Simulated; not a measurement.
Consider the ligand exchange at the Si–O bond: `O=CO[SiH2]F` + `BC(=C)S` → `BC(=C)S[SiH2]F` + `O=CO`.

Isolated molecules relaxed with PBE0-D4/def2-TZVP; ΔE leaves out vibrations. CCSD(T)/CBS is the MP2 limit (def2-TZVPP, def2-QZVPP) plus CCSD(T) − MP2 in def2-TZVPP, frozen cores. This one scheme is used for every species. Functionals use def2-TZVPP. Each species was taken in one conformer, which may not be the lowest.

`O=CO[SiH2]F`:

Cartesian coordinates in Å:
```
O -0.619 0.548 1.723
C -0.483 1.213 0.742
O -0.051 0.747 -0.438
Si 0.407 -0.853 -0.616
F -0.878 -1.781 -0.553
H -0.694 2.290 0.683
H 1.356 -1.250 0.438
H 0.962 -0.914 -1.980
```

`BC(=C)S`:

Z-matrix (Å, degrees):
```
B
C 1 1.538
H 1 1.195 2 118.2
H 1 1.197 2 121.7 3 -180.0
C 2 1.345 1 118.7 3 -0.1
S 2 1.762 1 121.6 3 179.9
H 5 1.087 2 123.5 1 -180.0
H 5 1.083 2 119.3 1 0.0
H 6 1.340 2 96.5 1 -0.1
```

`BC(=C)S[SiH2]F`:

```xyz
12

B    -0.580   -1.236    0.480
C     0.609   -0.274    0.659
C     1.674   -0.699    1.358
S     0.605    1.419    0.114
Si   -0.837    1.429   -1.433
F    -2.341    1.551   -0.909
H    -0.432   -2.372    0.819
H    -1.631   -0.880    0.040
H     1.698   -1.719    1.725
H     2.523   -0.063    1.594
H    -0.542    2.653   -2.209
H    -0.747    0.191   -2.238
```

`O=CO`:

```xyz
5

O    -0.468   -0.257   -1.224
C     0.260    0.036   -0.324
O    -0.088    0.079    0.964
H     1.319    0.310   -0.432
H    -1.024   -0.168    1.017
```

| level | ΔE (eV) |
| --- | --- |
| r2SCAN-D4 | 0.30 |
| ωB97M-V | 0.33 |
| PBE0 | 0.25 |
| HF/def2-TZVPP | 0.55 |

Problem. What does CCSD(T)/CBS give? (An estimate is asked.)

Solution. Computed: +0.35 eV. The listed levels differ from it by -0.05, -0.02, -0.10, 0.20 eV.

Largest T1 diagnostic among the species: 0.016.

In def2-TZVPP, CCSD(T) changes the Hartree–Fock value by −0.18 eV (the triples alone add −0.04 eV) and MP2 changes it by −0.21 eV. From PBE to PBE0 (25 % exact exchange), in def2-TZVPP and without D4, ΔE moves by +0.04 eV.

CCSD(T)/CBS has its own doubt, a few kJ/mol and more with outer-core shells, so smaller differences from it don't rank the levels.

Wall-clock times of runs on species here (5 to 12 atoms): PBE0-D4/def2-TZVPP single point (4 runs), 1.6 to 4.2 s each on 2 to 4 threads; B97M-V/def2-TZVPP single point (3 runs), 3.7 to 10 s each on 2 threads; wB97M-V/def2-TZVPP single point (4 runs), 4.5 to 15 s each on 2 to 4 threads; PBE0-D4/def2-TZVP relaxation (4 runs), 11 to 34 s each on 2 to 4 threads; CCSD(T)/def2-TZVPP single point (4 runs), 11 s to 5.2 min each on 2 to 4 threads; CCSD(T)/def2-QZVPP single point, 8 min on 2 threads. They ran on AMD EPYC or Arm Neoverse V2. The hosts were shared, and the program was a development build.
